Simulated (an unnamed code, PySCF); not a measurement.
H$_{6}$Al$_{2}$O$_{4}$, singlet, at the geometry of the source list. Base run: CASSCF(4,4)/STO-3G (PySCF).

Here is a job for PySCF.
```python
from pyscf import gto, scf, mcscf
import numpy

mol = gto.Mole()
mol.atom = '''
    Al    1.26790000   -0.09350000   -0.02420000
    Al   -1.27290000    0.09270000    0.03640000
    H    -0.07830000    1.23850000    0.03930000
    O     2.02770000    0.00210000    1.42150000
    H     2.40600000    0.08250000    2.28360000
    O     1.93580000    0.00740000   -1.51500000
    H     2.21090000    0.01280000   -2.41720000
    H     0.07380000   -1.23660000    0.00420000
    O    -1.97650000   -0.04710000    1.50640000
    H    -2.26040000   -0.11350000    2.40470000
    O    -2.00330000    0.03360000   -1.42700000
    H    -2.33090000    0.02100000   -2.31280000
'''
mol.basis = 'sto-3g'
mol.verbose = 3
mol.build()

mf = scf.RHF(mol)
mf.kernel()
mc = mcscf.CASSCF(mf, 4, 4)
mc.fix_spin_(ss=0.0)
mc.kernel()
occ = numpy.linalg.eigvalsh(mc.fcisolver.make_rdm1(mc.ci, mc.ncas, mc.nelecas))[::-1]
ss = mc.fcisolver.spin_square(mc.ci, mc.ncas, mc.nelecas)[0]
print('natural occupations', occ.round(4), ' <S^2>', round(ss, 4))
```

Programs used: unnamed code, PySCF; a row that names a program was run with it.

Variants of this job, named by their change:

```tsv
change	ΔE vs base (kcal/mol)	natural occupations	<S^2> of the state
base	0.000	1.99 1.97 0.03 0.01	0.00
code = unnamed; correction = SC-NEVPT2, all electrons	-102.8	-	-
code = unnamed	(withheld)	-	-
correction = SC-NEVPT2	-102.8	1.99 1.97 0.03 0.01	0.00
orbitals = fixed (CASCI); correction = SC-NEVPT2	(withheld)	2.00 2.00 0.00 0.00	0.00
active space = 2 electrons, 4 orbitals	6.82	1.98 0.02 0.00 0.00	0.00
active space = 6 electrons, 5 orbitals	-0.159	2.00 1.99 1.97 0.03 0.01	0.00
solver = newton	0.000	1.99 1.97 0.03 0.01	0.00
orbitals = fixed (CASCI)	(withheld)	2.00 2.00 0.00 0.00	0.00
conv_tol = 1e-5	0.000	1.99 1.97 0.03 0.01	0.00
fix_spin_ = off	0.000	1.99 1.97 0.03 0.01	0.00
```

What belongs in the gaps?


- code = unnamed, ΔE vs base (kcal/mol): -2.80
- orbitals = fixed (CASCI); correction = SC-NEVPT2, ΔE vs base (kcal/mol): -98.7
- orbitals = fixed (CASCI), ΔE vs base (kcal/mol): 15.23

Active orbitals are taken around the Fermi level unless the row says otherwise; CASSCF can end in different local minima, and two programs can end on different orbitals. State-averaged rows give the lowest state.

The unnamed code warned in this series: other orbitals give a lower active-space energy.
